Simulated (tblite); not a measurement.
H2Al2F4, singlet, at a GFN2-xTB geometry (such geometries of metal compounds can be far from the true shape); GFN1-xTB in tblite.

The tblite input:
```
$ tblite run mol.xyz --method gfn1 --charge 0 --spin 0 --grad --json tblite.json --no-restart

# file mol.xyz
8

Al     1.26899936     0.00390037     0.00215817
Al    -1.26899936    -0.00390037    -0.00215817
H     -0.00373604     1.21325691     0.00411433
F      2.02790463     0.00134015     1.44625611
F      2.03278201     0.01114068    -1.43935016
H      0.00373604    -1.21325691    -0.00411433
F     -2.03278201    -0.01114068     1.43935016
F     -2.02790463    -0.00134015    -1.44625611
```

Task: What does tblite print? Leave out banner, timings and long lists.

Result: 
```
xTB calculator
 | screened Coulomb repulsion
 | Coulomb electrostatics
 |  * isotropic Klopman-Ohno-Mataga-Nishimoto electrostatics
 |  * onsite third-order electrostatics
 | DFT-D3(BJ) dispersion correction

halogen bonding energy    0.0000000000000E+00 Eh
repulsion energy          4.4809248278613E-02 Eh
dispersion energy        -2.0300768827937E-03 Eh
number of electrons       3.6000000000000E+01 e
integral cutoff           4.0000000000000E+01 bohr

------------------------------------------------------------
  cycle        total energy    energy error   density error
------------------------------------------------------------
      1     -24.18523638638  -2.4228016E+01   6.4914374E-01
      2     -24.47936815020  -2.9413176E-01   2.9578096E-01
      3     -24.47928204224   8.6107962E-05   1.0071858E-01
      4     -24.45806711771   2.1214925E-02   1.1866947E-01
      5     -24.49209993889  -3.4032821E-02   4.8964581E-03
      6     -24.49216003106  -6.0092170E-05   7.9348994E-04
      7     -24.49215684541   3.1856517E-06   1.2773601E-03
      8     -24.49216027367  -3.4282610E-06   4.7529577E-04
      9     -24.49216081942  -5.4574317E-07   8.4031352E-06
------------------------------------------------------------

electronic energy        -2.4534939990812E+01 Eh
total energy             -2.4492160819417E+01 Eh

Post processing:
 | Mayer-Wiberg bond orders

[Info] Tight-binding results written to 'tblite.txt'
[Info] JSON dump of results written to 'tblite.json'
```
